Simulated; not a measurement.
Values are calculated unless marked as measured or tabulated.
Ac LXI, 29 electrons, occupied as [Ar] 3d10 4s1 (the NIST ground configuration).

Level of theory: Dirac Kohn-Sham, BLYP, spin-unpolarised, spherical densities, finite nucleus; Fermi nuclear charge, rms radius 5.6697 fm (a radial shooting solver on a logarithmic mesh with Libxc functionals).

Energy parts (eV):
total: -618354.32
kinetic: 757131.77
electron-nucleus: -1465509.85
Hartree: 98483.00
exchange-correlation: -8459.24

Orbitals (lengths in bohr, moments of r in powers of bohr; <r^-3> diverges for s and p1/2; r(max) is where P^2 peaks):
| orbital | occ. | eigenvalue (eV) | <1/r> | r(max) | <r^-3> | small-component weight |
|---|---|---|---|---|---|---|
| 1s1/2 | 2 | -110459.7 | 115.6 | 0.008616 | - | 1.18e-01 |
| 2s1/2 | 2 | -23299.99 | 29.11 | 0.05098 | - | 2.77e-02 |
| 2p1/2 | 2 | -22613.43 | 29.07 | 0.03665 | - | 2.79e-02 |
| 2p3/2 | 4 | -19344.23 | 21.99 | 0.04517 | 31540 | 2.39e-02 |
| 3s1/2 | 2 | -8317.029 | 10.86 | 0.1423 | - | 9.84e-03 |
| 3p1/2 | 2 | -8012.475 | 10.77 | 0.1318 | - | 9.79e-03 |
| 3p3/2 | 4 | -7230.019 | 8.906 | 0.1481 | 8142 | 8.69e-03 |
| 3d3/2 | 4 | -6754.387 | 8.783 | 0.1137 | 1449 | 8.52e-03 |
| 3d5/2 | 6 | -6589.631 | 8.394 | 0.1181 | 1139 | 8.24e-03 |
| 4s1/2 | 1 | -4152.778 | 5.333 | 0.2972 | - | 4.60e-03 |

The highest occupied level is 4s1/2 at -4152.8 eV. Summed over all electrons, <r^2> = 0.5743 bohr^2, which gives a Langevin (diamagnetic) susceptibility term of -0.455 x 10^-6 cm^3/mol. The electron density at the nucleus is 4.829e+06 e/bohr^3. The density falls to 0.001 e/bohr^3 at r = 0.70 bohr.

The run behind this took 0.08 s of wall time on one thread (processor not recorded).
